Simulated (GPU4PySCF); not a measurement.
A structure optimised at PBE-D3(BJ)/def2-TZVP, used in a GPU4PySCF frequency run:

```xyz
27

C     -0.9251     1.2246     2.5259
O     -1.3703     1.3156     1.1745
Si    -0.9386     0.1856     0.0520
O     -1.5254    -1.3192     0.4151
C     -2.9188    -1.5647     0.6031
O     -1.6109     0.8086    -1.3203
C     -1.4215     0.1834    -2.5876
C      0.9050    -0.0358    -0.0810
C      1.5327    -1.2776     0.1185
C      2.9191    -1.4040     0.0116
C      3.7016    -0.2889    -0.2971
C      3.0951     0.9535    -0.4988
C      1.7091     1.0769    -0.3912
H      0.1758     1.2438     2.5907
H     -1.3259     2.0902     3.0708
H     -1.2872     0.3029     3.0123
H     -3.3231    -0.9674     1.4368
H     -3.0476    -2.6308     0.8350
H     -3.4950    -1.3257    -0.3058
H     -1.8458    -0.8348    -2.6060
H     -1.9363     0.7925    -3.3431
H     -0.3523     0.1207    -2.8517
H      0.9226    -2.1500     0.3597
H      3.3916    -2.3755     0.1694
H      4.7855    -0.3876    -0.3807
H      3.7041     1.8267    -0.7402
H      1.2434     2.0530    -0.5507
```

Question: Write its SMILES and formula.

Answer: CO[Si](OC)(OC)c1ccccc1, C9H14O3Si

Question: What are its rotational constants (standard atomic weights)?

Answer: 1.0308, 0.48495, 0.46020 GHz
